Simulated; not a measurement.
Reaction (redistribution): `CC[N](C)[Zr]([OH])([F])[O]C` + `[NH2][AlH2]` → `C[O][Zr]([NH2])([OH])[F]` + `CC[N](C)[AlH2]`

Program: an electronic-structure code. Geometries: PBE0-D4/def2-TZVP. ΔE: electronic, gas phase. CBS: MP2 limit from def2 TZ/QZ plus the TZ coupled-cluster correction, frozen cores. This one scheme is used for every species. Elements past krypton have def2 core potentials. For Zr outer-core shells are correlated without core-valence functions, which leaves a few kJ/mol of doubt a bond. Each species was taken in one conformer, which may not be the lowest.

```
                      species  CCSD(T)/CBS(def2) energy (Eh)
`CC[N](C)[Zr]([OH])([F])[O]C`                     -511.49946
                `[NH2][AlH2]`                     -299.14566
   `C[O][Zr]([NH2])([OH])[F]`                     -393.73654
             `CC[N](C)[AlH2]`                     -416.90182
```

Q: Work out ΔE.

A: ΔE = (-393.73654) + (-416.90182) − (-511.49946) − (-299.14566) = 0.00676 Eh = +0.18 eV.

Largest T1 diagnostic among the species: 0.016.

In def2-TZVPP, CCSD(T) changes the Hartree–Fock value by +0.15 eV (the triples alone add +0.03 eV) and MP2 changes it by +0.17 eV. The D4 term adds +0.07 eV with B3LYP and +0.05 eV with PBE0; it sums over pairs of atoms, weighted by their polarisabilities, and B3LYP, whose exchange is more repulsive, gets the larger term.

B3LYP here is the variant with VWN-RPA as its local correlation; programs differ in this.

Wall times of runs on species here (6 to 21 atoms): PBE0-D4/def2-TZVPP single point (4 runs), 1.5 to 6 s each on 2 to 4 threads, plus one NVIDIA H100 GPU for 2 of the runs; PBE0-D4/def2-TZVP vibrational analysis (2 runs), 46 s to 3 min each on 2 to 4 threads. The processor was AMD EPYC 7R13 (where recorded). Some hosts and some GPUs were shared with other jobs. The program was a development build.
